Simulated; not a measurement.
`[Cl][In]([Cl])[Br]` + CH₃OH → `C[O][In]([Cl])[Br]` + HCl at 700 K and 1 bar (ligand exchange at the In–Cl bond).

Computed with an electronic-structure code on PBE0-D4/def2-TZVP structures; ΔE is electronic, products minus reactants. CCSD(T)/CBS adds triple-zeta CCSD(T) − MP2 to the extrapolated MP2 energy (def2 sets, frozen cores). This one scheme is used for every species. def2 core potentials past Kr. For Br, In outer-core shells are correlated without core-valence functions, which leaves a few kJ/mol of doubt a bond. Scalar relativity is left out up to krypton. One conformer a species, not always the lowest.

```json
{"species": "`[Cl][In]([Cl])[Br]`", "CCSD(T)/CBS energy (Eh)": "-3682.84497", "H − E (kJ/mol)": "59.0", "S (J/(mol·K))": "430.1"}
{"species": "CH₃OH", "CCSD(T)/CBS energy (Eh)": "-115.61712", "H − E (kJ/mol)": "170.8", "S (J/(mol·K))": "288.5"}
{"species": "`C[O][In]([Cl])[Br]`", "CCSD(T)/CBS energy (Eh)": "-3338.04885", "H − E (kJ/mol)": "186.2", "S (J/(mol·K))": "517.2"}
{"species": "HCl", "CCSD(T)/CBS energy (Eh)": "-460.38127", "H − E (kJ/mol)": "38.4", "S (J/(mol·K))": "211.8"}
```

H − E and S are ideal-gas, rigid-rotor, harmonic terms from PBE0-D4/def2-TZVP, for one conformer and one mirror image of each species. 1 Eh = 2625.50 kJ/mol, R = 8.31446 J/(mol·K).

**Question.** By hand: ΔE, ΔH, ΔS and ΔG.

**Answer.** ΔE = (-3338.04885) + (-460.38127) − (-3682.84497) − (-115.61712) = 0.03197 Eh = 83.9 kJ/mol. Δ(H − E) = 186.2 + 38.4 − 59.0 − 170.8 = -5.2, so ΔH = 78.7 kJ/mol. ΔS = 517.2 + 211.8 − 430.1 − 288.5 = 10.4 J/(mol·K). ΔG = 78.7 − 700 × (10.4)/1000 = 71.4 kJ/mol.

**Question.** By hand: the equilibrium constant, and the temperature at which ΔG would vanish if ΔH and ΔS stayed fixed.

**Answer.** log₁₀ K = −ΔG/(RT ln 10) = -5.3. ΔG = 0 at ΔH/ΔS = 7567 K, far beyond where these terms or the molecules hold.

The number of gas molecules stays the same, so ΔS is small and ΔH decides. A doubt of 5 kJ/mol in ΔE shifts log₁₀ K by 0.4 here. Other conformers and mirror images would add mixing entropy, several J/(mol·K) or more a flexible species. Modes under 60 cm⁻¹, often nearly free rotors, make the harmonic entropy too high. These are equilibria of isolated gas molecules and say nothing of rates. Largest T1 diagnostic: 0.014 (customary marks: 0.02 for closed shells, 0.045 for open ones).

Wall-clock times of runs on species here (2 to 8 atoms): PBE0-D4/def2-TZVP relaxation (4 runs), 0.65 to 32 s each on 2 to 4 threads, plus one NVIDIA H100 GPU for one of the runs; PBE0-D4/def2-TZVP vibrational analysis (4 runs), 1.5 s to 2.2 min each on 2 to 4 threads, plus one NVIDIA H100 GPU for one of the runs. The processor was AMD EPYC 7R13 (where recorded). Some hosts and some GPUs were shared, so the times are rough. The program was a development build.
